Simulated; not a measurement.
Calculated with an electronic-structure code (gas phase, PBE0-D4/def2-TZVP geometries, no zero-point term in ΔE). CCSD(T)/CBS is the MP2 limit (def2-TZVPP, def2-QZVPP) plus CCSD(T) − MP2 in def2-TZVPP, frozen cores. This one scheme is used for every species. DFT in def2-TZVPP. B3LYP here is the variant with VWN-RPA as its local correlation; programs differ in this. def2 core potentials past Kr. For Sb outer-core shells are correlated without core-valence functions, which leaves a few kJ/mol of doubt a bond. One conformer a species, not always the lowest.

Consider the cleavage of the Si–Sb bond: `C[SiH](O)[SbH2]` + CH₃OH → `CO[SiH](C)O` + stibine.

`C[SiH](O)[SbH2]`:

```xyz
11

C     0.185   -0.743    1.157
Si    0.570    0.237   -0.384
O     1.072    1.775   -0.028
Sb   -1.450    0.580   -1.936
H    -0.158   -1.746    0.888
H     1.072   -0.847    1.789
H    -0.602   -0.259    1.740
H     1.630   -0.487   -1.150
H     1.869    1.872    0.495
H    -2.496    0.732   -0.592
H    -1.693   -1.114   -1.978
```

CH₃OH:

```xyz
6

C     0.332   -0.080   -0.100
O    -1.068    0.022   -0.218
H     0.700   -0.526   -1.024
H     0.636   -0.725    0.734
H     0.814    0.899    0.021
H    -1.415    0.411    0.587
```

`CO[SiH](C)O`:

Z-matrix (Å, degrees):
```
C
O 1 1.406
H 1 1.098 2 111.7
H 1 1.092 2 108.6 3 119.3
H 1 1.096 2 111.3 3 -121.6
Si 2 1.640 1 123.5 3 48.9
O 6 1.648 2 112.4 1 63.2
C 6 1.845 2 106.7 1 -178.4
H 6 1.494 2 108.0 1 -55.4
H 7 0.957 6 117.8 2 -90.8
H 8 1.093 6 110.1 2 -63.8
H 8 1.092 6 110.8 2 176.6
H 8 1.092 6 110.8 2 55.9
```

`[SbH3]`:

Cartesian coordinates in Å:
```
Sb 0.097 0.148 -0.699
H -0.214 -1.413 -0.080
H -1.142 0.821 0.264
H 1.259 0.444 0.515
```

```csv
level,ΔE (kJ/mol),difference from CCSD(T)/CBS
PBE-D4,-72.6,11.7
r2SCAN-D4,-90.0,-5.7
PBE0-D4,-76.9,7.4
B3LYP-D4,-89.6,-5.3
ωB97X-V,-91.6,-7.3
ωB97M-V,-92.9,-8.6
B2PLYP,-93.5,-9.2
PBE,-74.3,10.0
r2SCAN,-90.2,-5.9
PBE0,-78.6,5.7
B3LYP,-92.8,-8.5
HF/def2-TZVPP,-109.0,-24.7
MP2/def2-TZVPP,-88.4,-4.1
SCS-MP2/def2-TZVPP,-93.9,-9.6
CCSD/def2-TZVPP,-95.3,-11.0
CCSD(T)/def2-TZVPP,-92.7,-8.4
HF/def2-QZVPP,-110.1,-25.8
MP2/def2-QZVPP,-83.9,0.4
SCS-MP2/def2-QZVPP,-89.8,-5.5
HF/CBS(def2),-110.2,-25.9
MP2/CBS(def2),-79.9,4.4
CCSD/CBS(def2),-86.9,-2.6
CCSD(T)/CBS,-84.3,0
```

Largest T1 diagnostic among the species: 0.014.

In def2-TZVPP, CCSD(T) changes the Hartree–Fock value by +16.3 kJ/mol (the triples alone add +2.6 kJ/mol) and MP2 changes it by +20.7 kJ/mol. From PBE to PBE0 (25 % exact exchange), in def2-TZVPP and without D4, ΔE moves by −4.3 kJ/mol.

CCSD(T)/CBS has its own doubt, a few kJ/mol and more with outer-core shells, so smaller differences from it don't rank the levels.

Wall times of runs on species here (4 to 13 atoms): PBE-D4/def2-TZVPP single point (4 runs), 0.4 to 15 s each on 2 to 4 threads, plus one NVIDIA H100 GPU for one of the runs; B3LYP-D4/def2-TZVPP single point (4 runs), 0.5 to 12 s each on 2 to 4 threads, plus one NVIDIA H100 GPU for one of the runs; wB97X-V/def2-TZVPP single point (4 runs), 1.1 to 12 s each on 2 to 4 threads, plus one NVIDIA H100 GPU for one of the runs; PBE0-D4/def2-TZVP vibrational analysis (2 runs), 3.5 to 29 s each on 2 threads; PBE0-D4/def2-TZVP relaxation (4 runs), 1.9 to 61 s each on 2 to 4 threads, plus one NVIDIA H100 GPU for one of the runs; CCSD(T)/def2-QZVPP single point (2 runs), 8.5 to 87 s each on 2 threads. They ran on AMD EPYC 7R13 or Arm Neoverse V1 (where recorded). Some hosts and some GPUs were shared, so the times are rough. The program was a development build.
